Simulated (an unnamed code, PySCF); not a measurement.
System: C₂HO₂, charge 1, multiplicity 1. It need not be the lowest isomer of its formula. 
Coordinates optimised at B3LYP-D3(BJ)/def2-TZVP (unnamed code):
SMILES: O=C=C=[OH+]
```xyz
5

O     -1.7066     0.0056    -0.0485
C     -0.6254    -0.5096     0.2480
C      0.7317     0.1845    -0.0763
O      1.8519     0.1288    -0.0174
H     -1.7995     0.8759    -0.5030
```
Charge +1, spin multiplicity 1.

Total electronic energies in hartree. Correlated levels leave the core frozen unless marked. No spin-orbit coupling. No relativistic terms. CBS marks a two-point X^-3 extrapolation of the correlation energy; Hartree-Fock from the larger set. The bracket is a focal-point correction in the basis named.

The Hartree-Fock reference is unstable (checked in the largest basis), which strains HF and MP2. 

```
level                                                     program  energy (Eh)
-------------------------------------------------  --------------  -----------
HF/cc-pVDZ                                                unnamed   -225.64184
PBE/def2-TZVPD                                            unnamed   -226.66698
PBE-D3(BJ)/def2-TZVPD                             unnamed + dftd3   -226.66933
BLYP-D4/def2-TZVPD                                unnamed + dftd4   -226.88852
BLYP/def2-TZVPD                                           unnamed   -226.88421
BP86-D3(BJ)/def2-TZVPD                              PySCF + dftd3            ?
TPSS/def2-TZVPD                                             PySCF            ?
M06-L-D4/def2-TZVPD                                 PySCF + dftd4   -226.88384
r2SCAN-D4/def2-TZVPD                              unnamed + dftd4   -226.78981
B97M-V/def2-TZVPD                                         unnamed   -226.86667
B3LYP/def2-TZVPD                                          unnamed   -226.90485
PBE0-D4/def2-TZVPD                                unnamed + dftd4   -226.65185
BHLYP-D3(BJ)/def2-TZVPD                           unnamed + dftd3   -226.78042
r2SCAN0/def2-TZVPD                                        unnamed   -226.74302
CAM-B3LYP-D4/def2-TZVPD                           unnamed + dftd4   -226.81233
B2GP-PLYP-D4/def2-TZVPD                           unnamed + dftd4   -226.70442
B2PLYP/def2-TZVPD                                         unnamed   -226.75086
PBE-QIDH/def2-TZVPD                                       unnamed   -226.60717
MP2/STO-3G                                                unnamed   -222.94655
MP2/cc-pVTZ                                               unnamed   -226.43886
RI-MP2/cc-pVQZ                                            unnamed   -226.50633
SCS-MP2/6-31G*                                            unnamed   -226.18263
RI-MP2/CBS(cc-pVTZ,cc-pVQZ)+[CCSD(T)-MP2]/cc-pVTZ         unnamed    -226.5880
```

### Question
What belongs in the gaps?

### Answer

- BP86-D3(BJ)/def2-TZVPD, energy (Eh): -226.91695
- TPSS/def2-TZVPD, energy (Eh): -226.94260
